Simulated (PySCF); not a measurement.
## A series of derivatives of CC(C)[SiH](C)C

Parent skeleton `[CH3:1][CH:2]([CH3:3])[SiH:4]([CH3:5])[CH3:6]`; one hydrogen on atom 5 is replaced by X. Hydrogens on one atom are averaged.

One conformer, non-relativistic Hamiltonian, one averaged value for each set of equivalent atoms, in vacuum. PBE0/pcSseg-1 with gauge-including orbitals; geometry: GFN2-xTB; PySCF.

Shifts are taken against calculated references (same method and geometry level): $^{13}$C (186.93 ppm), $^{29}$Si (349.16 ppm), $^{1}$H (31.72 ppm) vs TMS.

Parent (X = H): C1 20.9, C2 19.3, C3 20.9, Si4 -9.6, C5 -4.7, C6 -4.7, H(C1) 1.08, H(C2) 0.69, H(C3) 1.08 ppm. Effects are Δδ = δ(X) − δ(H), positive for deshielding.

Question: Order these by the shift of C5, most shielded first.
A. X = isopropenyl
B. X = CONH2
C. X = allyl
D. X = ethynyl

Answer: D (+8.0 ppm), C (+21.3 ppm), B (+31.1 ppm), A (+33.0 ppm).

Question: Order these by the shift of H(C2), most shielded first.
A. X = CH2OCH3
B. X = ethynyl
C. X = CONH2
D. X = allyl

Answer: A (-0.10 ppm), D (+0.04 ppm), C (+0.47 ppm), B (+0.59 ppm).

Question: Order these by the shift of C2, most shielded first.
A. X = CH2OCH3
B. X = ethynyl
C. X = isopropenyl

Answer: C (-5.5 ppm), B (-3.5 ppm), A (-0.1 ppm).

Time and hardware: 6 timed runs behind this (PBE0/pcSseg-1 NMR shielding; inputs of 20 to 27 atoms) needed 45 s to 2.3 min of wall time each (median 1.8 min), on one thread of Arm Neoverse N1. The hosts were shared, so the times are rough.
